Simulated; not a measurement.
Coulomb parameter of the 6d shell of the seaborgium ion Sg3+ in the model configuration [Rn] 5f14 6d2 7s1, as a second difference U = [E(n + 0.25) + E(n - 0.25) - 2 E(n)] / (0.25)^2 with all orbitals relaxed. "Bare": the charge of the atom changes with n. "Screened": the 7s shell takes up the change at fixed total charge, which measures U(6d,6d) + U(7s,7s) - 2 U(6d,7s). Calculated with a radial shooting solver on a logarithmic mesh with Libxc functionals: scalar-relativistic Kohn-Sham, r2SCAN, spin-unpolarised, spherical densities, finite nucleus; meta-GGA in the generalised Kohn-Sham scheme; Fermi nuclear charge, rms radius 5.97 fm (estimated from 0.836 A^(1/3) + 0.57 fm).

| case | configuration | E - E(n) (eV) |
|---|---|---|
| start | [Rn] 5f14 6d2 7s1 | 0.000 |
| bare +0.25 | [Rn] 5f14 6d2.25 7s1 | -7.269 |
| bare -0.25 | [Rn] 5f14 6d1.75 7s1 | 7.942 |
| screened +0.25 | [Rn] 5f14 6d2.25 7s0.75 | 0.027 |
| screened -0.25 | [Rn] 5f14 6d1.75 7s1.25 | -0.020 |

U(bare) = 10.758 eV, U(screened by 7s) = 0.108 eV, against the Slater integral F0(6d,6d) = 12.660 eV with frozen orbitals.

Time and hardware: 5 timed runs behind this took 0.26 to 0.28 s of wall time each (median 0.26 s), on one thread (processor not recorded).
